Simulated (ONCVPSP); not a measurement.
**Scattering properties, ONCV potential for La**

ONCVPSP 4.0.1 input, shortened (lines: element, Z, core and valence counts, functional; n l f; lmax; l rc ep ncon nbas qcut; lloc lpopt rc5 dvloc0; l nproj debl; icmod fcfact rcfact), PBE, non-relativistic:

```
  La 57.00    9    4        4      upf
    1    0    2.00
    2    0    2.00
    2    1    6.00
    3    0    2.00
    3    1    6.00
    3    2   10.00
    4    0    2.00
    4    1    6.00
    4    2   10.00
    5    0    2.00
    5    1    6.00
    5    2    1.50
    6    0    1.50
    3
    0    2.55    0.00    4    8    5.00
    1    1.80    0.00    4    9    5.20
    2    3.15    0.00    4    8    4.00
    3    3.15    0.29    3    8    3.10
    4    5    1.30    2.00
    0    3    2.00
    1    3    0.70
    2    1    1.90
    3    1    3.70
    3    5.50    1.65
```

In the p channel the program set the typed energies aside and used -0.787, 0.250, 0.950 Ha. In the f channel the program set the typed energies aside and used -0.248 Ha.

The phase is arctan(r·R′/R) of the radial function R(r), unwrapped; energies in Ha, scanned from -3 to 5 Ha. A pole is an energy at which the radial function vanishes at the test radius. The pseudo phase is shifted by a multiple of π to meet the all-electron one at the reference energy, and phase errors are pseudo minus all-electron; the curves can meet again beyond the range given. Levels narrower than the energy grid can be missing from the lists of poles.

For each channel, where are the poles, and over which energies does the pseudopotential scatter like the atom?

| channel | radius (bohr) | reference energy (Ha) | poles, all-electron | poles, pseudo | unbroken range about the reference energy with phases within 0.05 rad | phase error 1 Ha above the reference energy (rad) |
| --- | --- | --- | --- | --- | --- | --- |
| s | 2.58 | -0.12 | -1.07, 2.95 | -1.07, 2.95 | the whole range | +0.000 |
| p | 1.82 | -0.79 | 1.31 | 1.31, 4.94 | below 4.0 | +0.000 |
| d | 3.20 | -0.11 | 0.20, 2.60 | 0.20, 2.12, 4.08 | below 0.8 | -0.122 |
| f | 3.20 | -0.25 | -0.23, 1.37, 3.87 | -0.23, 2.38 | -0.3 to -0.2 | +1.651 |

Note: no bound ghost flagged but for a GHOST(-) flag that falls on a real empty level of the atom; GHOST(+) flagged for s at 12.7 eV, p at 138.8 eV.

Phases in the d channel:

```csv
E (Ha),all-electron,pseudo
-2.98,1.421,1.421
-2.76,1.413,1.413
-2.54,1.405,1.405
-2.32,1.395,1.395
-2.10,1.384,1.384
-1.88,1.370,1.370
-1.66,1.352,1.352
-1.44,1.329,1.329
-1.22,1.298,1.298
-1.00,1.251,1.250
-0.78,1.170,1.169
-0.56,0.991,0.990
-0.34,0.325,0.323
-0.12,-1.083,-1.083
0.10,-1.484,-1.485
0.32,-1.647,-1.650
0.54,-1.780,-1.791
0.76,-1.977,-2.021
0.98,-2.507,-2.775
1.20,-3.769,-4.051
1.42,-4.306,-4.422
1.64,-4.484,-4.561
1.86,-4.572,-4.640
2.08,-4.628,-4.700
2.30,-4.668,-4.762
2.52,-4.701,-4.854
2.74,-4.731,-5.125
2.96,-4.761,-7.074
3.18,-4.796,-7.623
3.40,-4.841,-7.736
3.62,-4.911,-7.789
3.84,-5.051,-7.824
4.06,-5.510,-7.852
4.28,-6.953,-7.878
4.50,-7.487,-7.905
4.72,-7.639,-7.937
4.94,-7.710,-7.979
```

The ONCVPSP run behind this needed 6.3 s (wall time) on one thread (processor not recorded).
